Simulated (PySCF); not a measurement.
Identify the unknown among the candidates.

All candidates are C7H13NOSi.

| technique | computed result |
| --- | --- |
| Dipole | 1.15 D [PBE0/pcSseg-1] |
| NMR, other nuclei | isotropic shieldings of nuclei other than C and H, by class: 246 (1 N), 17 (1 O), 377 (1 Si) ppm [GIAO PBE0/pcSseg-1] |
| 13C NMR | chemical shifts (computed TMS as zero) by class: 165.2 (1 C), 150.9 (1 C), 123.7 (1 C), 116.1 (1 C), 33.4 (1 C), 11.1 (1 C), 9.7 (1 C) ppm [GIAO PBE0/pcSseg-1] |
| 1H NMR | chemical shifts (computed TMS as zero) by class: 7.74 (1 H), 6.92 (1 H), 6.67 (1 H), 5.09 (1 H), 3.09 (3 H), 1.30 (3 H), 0.94 (1 H), 0.81 (1 H), -0.01 (1 H) ppm [GIAO PBE0/pcSseg-1] |
| Rotational structure | rotational constants A, B, C: 1.369, 0.922, 0.577 GHz [GFN2-xTB] |

Gas-phase values; electronic properties from PySCF, density fitting. Levels stand in brackets. Geometry: GFN2-xTB, one conformer, isolated molecule. NMR values are class means; diastereotopic atoms form classes of their own.

Problem. Which candidate is it?
A. `CC[Si@H](NC)c1ccco1`
B. `C#C[Si@H](NC(C)C)OC=C`
C. `C=C([SiH2]N)C(=O)CC1CC1`
D. `COC1=CC=C(N(C)C)[SiH2]1`

Solution. A. It is `CC[Si@H](NC)c1ccco1`. Numbering: `[CH3:1][CH2:2][Si@H:3]([NH:4][CH3:5])[c:6]1[cH:7][cH:8][cH:9][o:10]1`. Its formula, C7H13NOSi, gives 3 degrees of unsaturation: 1 ring and 2 π bonds in the structure found (Kekulé form). 7 carbons fall into 7 classes; from least to most shielded: substituted aromatic carbon [C6] (165.2 ppm), aromatic CH next to a ring oxygen [C9] (150.9 ppm), aromatic CH carbon [C7] (123.7 ppm), aromatic CH carbon [C8] (116.1 ppm), N-methyl carbon [C5] (33.4 ppm), methyl carbon [C1] (11.1 ppm), chain sp3 carbon bound to silicon [C2] (9.7 ppm). Hydrogen classes from least to most shielded: 1 H on an aromatic CH next to a ring oxygen, C9 (7.74 ppm), 1 H on an aromatic CH carbon, C7 (6.92 ppm), 1 H on an aromatic CH carbon, C8 (6.67 ppm), 1 H on an SiH silicon, Si3 (5.09 ppm), 3 H on an N-methyl carbon, C5 (3.09 ppm, a mean of values up to 0.7 ppm apart in this geometry), 3 H on a methyl carbon, C1 (1.30 ppm), 1 H on an sp3 carbon bound to silicon, C2 (0.94 ppm), 1 H on an sp3 carbon bound to silicon, C2 (0.81 ppm), 1 H on a silicon-bound nitrogen, N4 (-0.01 ppm). The other shieldings belong to: 246 ppm, silicon-bound nitrogen [N4]; 17 ppm, furan-type oxygen [O10]; 377 ppm, SiH silicon [Si3]. The optimised geometry has point group C1 and is an asymmetric top.

The others, at the same levels:
- `C#C[Si@H](NC(C)C)OC=C` fails: its computed 13C shifts are 149.9 (1 C), 101.6 (1 C), 98.0 (1 C), 89.8 (1 C), 44.7 (1 C), 30.0 (1 C), 29.1 (1 C) ppm, 1H shifts are 6.54 (1 H), 5.40 (1 H), 4.99 (1 H), 4.52 (1 H), 3.16 (1 H), 1.72 (1 H), 1.17 (3 H), 1.09 (3 H), 0.16 (1 H) ppm and smallest rotational constant is 0.520 GHz (against 0.577 GHz).
- `COC1=CC=C(N(C)C)[SiH2]1` fails: it has 6 carbon classes against 7; its computed 13C shifts are 164.1 (1 C), 149.6 (1 C), 120.6 (1 C), 111.9 (1 C), 57.3 (1 C), 44.4 (2 C) ppm, 1H shifts are 5.60 (1 H), 5.05 (1 H), 4.62 (2 H), 3.64 (3 H), 2.68 (6 H) ppm and rotational constant A is 2.916 GHz (against 1.369 GHz).
- `C=C([SiH2]N)C(=O)CC1CC1` fails: it has 6 carbon classes against 7; its computed 13C shifts are 211.4 (1 C), 159.6 (1 C), 143.0 (1 C), 47.5 (1 C), 7.5 (1 C), 6.4 (2 C) ppm, 1H shifts are 6.80 (1 H), 6.65 (1 H), 5.09 (2 H), 2.58 (2 H), 1.52 (1 H), 0.58 (2 H), -0.02 (2 H), -0.07 (2 H) ppm and rotational constant A is 2.903 GHz (against 1.369 GHz).

Each candidate is one conformer, not necessarily the lowest. The conformers computed, where there is a choice (atom-mapped SMILES and torsion angles):
- `[CH3:1][CH2:2][Si@H:3]([NH:4][CH3:5])[c:6]1[cH:7][cH:8][cH:9][o:10]1`: C1–C2–Si3–N4 -156°, C2–Si3–N4–C5 -177°, C2–Si3–C6–C7 -34°
- `[CH:1]#[C:2][Si@H:3]([NH:4][CH:5]([CH3:6])[CH3:7])[O:8][CH:9]=[CH2:10]`: C2–Si3–N4–C5 55°, Si3–N4–C5–C6 -147°, C2–Si3–O8–C9 180°, Si3–O8–C9–C10 180°
- `[CH3:1][O:2][C:3]1=[CH:4][CH:5]=[C:6]([N:7]([CH3:8])[CH3:9])[SiH2:10]1`: C1–O2–C3–C4 1°, C5–C6–N7–C8 -11°

The conformers of `C=C([SiH2]N)C(=O)CC1CC1` aren't listed.

Run times: 4 timed runs behind this (PBE0/pcSseg-1 NMR shielding; inputs of 23 atoms) took 54 s to 1.8 min of wall time each, on one thread of Arm Neoverse N1 or Arm Neoverse V1 (where recorded). Some hosts were shared with other jobs.
